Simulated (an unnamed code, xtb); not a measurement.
Two isomers of CH9ClSi3

Structure X: `C[Si]([SiH3])([SiH3])Cl`, a singlet. Structure Y: `C[SiH2][SiH2][SiH2]Cl`, a singlet. Both are isolated molecules in the gas phase, relaxed with PBE-D3(BJ)/def2-SVP, each in the lowest conformer that the search found.

Task: Estimate E(Y) − E(X) at the level CCSD(T)/def2-SVP + ΔMP2/def2-TZVPP.

Result: Too close to call at this level: CCSD(T)/def2-SVP + ΔMP2/def2-TZVPP gives E(Y) − E(X) = +0.85 kcal/mol.

How the difference moves with the method:

| level | geometry | E(Y) − E(X) (kcal/mol) | departure from the last row (kcal/mol) | job, with rough time for the two |
| --- | --- | --- | --- | --- |
| PBE-D3(BJ)/def2-SVP | PBE-D3(BJ)/def2-SVP | +0.54 | −0.31 | optimisation, 32 s |
| HF/def2-SVP | PBE-D3(BJ)/def2-SVP | +0.15 | −0.71 | part of the CCSD(T) run |
| MP2/def2-SVP | PBE-D3(BJ)/def2-SVP | +0.21 | −0.65 | part of the CCSD(T) run |
| CCSD(T)/def2-SVP | PBE-D3(BJ)/def2-SVP | +0.11 | −0.74 | single point |
| CCSD(T)/def2-SVP + ΔMP2/def2-TZVPP | PBE-D3(BJ)/def2-SVP | +0.85 |  | single point, 28 s |

As drawn, both hold the same kinds of bond in the same numbers.

The largest departure from CCSD(T)/def2-SVP + ΔMP2/def2-TZVPP is that of CCSD(T)/def2-SVP, 0.74 kcal/mol. Levels run at GFN2-xTB geometries aren't shown. The last row adds to CCSD(T) the change of the MP2 difference between the two basis sets, here +0.74 kcal/mol.

With thermal terms from frequencies at re-optimised GFN2-xTB minima (ideal gas, soft modes damped towards free rotors, one conformer each, 298.15 K, 1 atm): the zero-point term adds +0.51 kcal/mol; ΔH is +0.84 and ΔG +2.05 kcal/mol.

The correlated steps freeze 21 core orbitals. Codes used: unnamed code, xtb 6.7.1; the last row on 2 threads of Intel(R) Xeon(R) 6975P-C (Granite Rapids) on a shared host.

Wall-clock times with 14 atoms in the input: unnamed code (10 runs), 0.2 to 19 s each. They ran on 2 threads of Intel Xeon 6975P-C (Granite Rapids). Each time covers all that its run computed. The machines were shared with other jobs. The unnamed code was a development build.
